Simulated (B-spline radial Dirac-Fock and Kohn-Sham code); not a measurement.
## 3d3/2 emission of Lr³⁺

System: Lr³⁺, [Rn] 5f14.

These are calculated numbers from an atomic code on a B-spline grid; the model is a relativistic independent-particle model: LDA orbitals of the hole state, radiative multipoles to third order, Auger rates from the Coulomb interaction with a continuum orbital, Dirac-Fock energies.

```
 line  multipole  energy (eV)  rate (s⁻¹)  share (%)
M4-N2         E1       3205.7    2.32e+13       3.92
M4-N3         E1       3652.4    1.70e+12      0.287
M4-N6         E1       4498.3    4.98e+14       84.1
M4-O2         E1       4749.2    5.81e+12      0.981
M4-O3         E1       4865.5    4.31e+11     0.0727
M4-P2         E1       5133.9    1.01e+12      0.171
M4-O6         E1       5166.3    6.18e+13       10.4
```

The listed lines hold 99.9 % of the radiative rate. The radiative width is 0.390 eV in the length form and 0.393 eV in the velocity form; the two differ because the transition energies are not eigenvalue differences of the potential that gave the orbitals.
